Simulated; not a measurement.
Species: Re I. Configuration: [Xe] 4f14 5d5 6s2. All-electron calculation, scalar-relativistic Kohn-Sham, XLYP, spin-polarised, spherical densities, finite nucleus; open shells are filled with parallel spins first (spin-orbit coupling, left out, can overturn this in heavy ions); Fermi nuclear charge, rms radius 5.3698 fm. Program: a radial shooting solver on a logarithmic mesh with Libxc functionals.

Unscreened Slater integrals over Kohn-Sham orbitals (hartree). They are taken over the spin-up orbitals.

| integral | value |
|---|---|
| F0(5d,5d) | 0.48002 |
| F2(5d,5d) | 0.24184 |
| F4(5d,5d) | 0.15731 |
| F0(5d,6s) | 0.35048 |
| G2(5d,6s) | 0.098880 |
| F0(5d,4f) | 0.63481 |
| F2(5d,4f) | 0.13728 |
| F4(5d,4f) | 0.062998 |
| G1(5d,4f) | 0.050030 |
| G3(5d,4f) | 0.043942 |
| G5(5d,4f) | 0.034326 |
| F0(5d,5p) | 0.57085 |
| F2(5d,5p) | 0.26714 |
| G1(5d,5p) | 0.31137 |
| G3(5d,5p) | 0.19095 |
| F0(6s,6s) | 0.29932 |
| F0(6s,4f) | 0.39651 |
| G3(6s,4f) | 0.010696 |
| F0(6s,5p) | 0.37672 |
| G1(6s,5p) | 0.027118 |
| F0(4f,4f) | 1.5819 |
| F2(4f,4f) | 0.76795 |
| F4(4f,4f) | 0.48519 |
| F6(4f,4f) | 0.35004 |
| F0(4f,5p) | 0.91163 |
| F2(4f,5p) | 0.28801 |
| G2(4f,5p) | 0.12358 |
| G4(4f,5p) | 0.10042 |
| F0(5p,5p) | 0.74280 |
| F2(5p,5p) | 0.39978 |

Derived for the open shells (J is the average intra-shell exchange parameter used in DFT+U). 5d: Racah B = F2/49 - 5 F4/441 = 0.003152 hartree, C = 35 F4/441 = 0.01248 hartree, C/B = 3.96, F4/F2 = 0.650, J = (F2 + F4)/14 = 0.02851 hartree.

Run time: the run behind this took 0.3 s (wall time) on one thread (processor not recorded).
